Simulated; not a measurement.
Ra10+, 78 electrons, occupied as [Kr] 4d10 4f14 5s2 5p(1/2: 2, 3/2: 3) 5d10 6s1 (not the ground configuration). Calculated with a radial shooting solver on a logarithmic mesh with Libxc functionals: Dirac Kohn-Sham, BLYP, spin-unpolarised, spherical densities, finite nucleus; Fermi nuclear charge, rms radius 5.7211 fm.

Normalised radial functions P(r) = r R(r) (large component), r in bohr:

| r | 4f7/2 | 5p3/2 |
|---|---|---|
| 0.002365 | 0.0000 | 0.0119 |
| 0.003154 | 0.0000 | 0.0199 |
| 0.004173 | 0.0000 | 0.0322 |
| 0.005566 | 0.0000 | 0.0522 |
| 0.007423 | 0.0001 | 0.0826 |
| 0.009822 | 0.0002 | 0.1256 |
| 0.0131 | 0.0007 | 0.1855 |
| 0.01733 | 0.0018 | 0.2567 |
| 0.02312 | 0.0051 | 0.3305 |
| 0.03083 | 0.0137 | 0.3750 |
| 0.0408 | 0.0341 | 0.3436 |
| 0.05441 | 0.0824 | 0.1843 |
| 0.07258 | 0.1848 | -0.1080 |
| 0.09603 | 0.3713 | -0.4134 |
| 0.1281 | 0.6808 | -0.5118 |
| 0.1695 | 1.0774 | -0.1983 |
| 0.226 | 1.4725 | 0.4150 |
| 0.3015 | 1.6674 | 0.7552 |
| 0.3989 | 1.5308 | 0.3432 |
| 0.532 | 1.1039 | -0.6103 |
| 0.7039 | 0.6135 | -1.2660 |
| 0.9388 | 0.2395 | -1.1718 |
| 1.252 | 0.0610 | -0.6225 |
| 1.657 | 0.0095 | -0.1964 |
| 2.21 | 0.0007 | -0.0309 |
| 2.947 | 0.0000 | -0.0021 |
| 3.9 | 0.0000 | 0.0000 |

4f7/2: eigenvalue -410.27 eV, 0 radial nodes, <r> = 0.389 bohr, 90 % of the charge inside 0.607 bohr. 5p3/2: eigenvalue -285.82 eV, 3 radial nodes at r = 0.0660, 0.187, 0.446 bohr, <r> = 0.834 bohr, 90 % of the charge inside 1.19 bohr.

The calculation behind this took 0.13 s of wall time on one thread (processor not recorded).
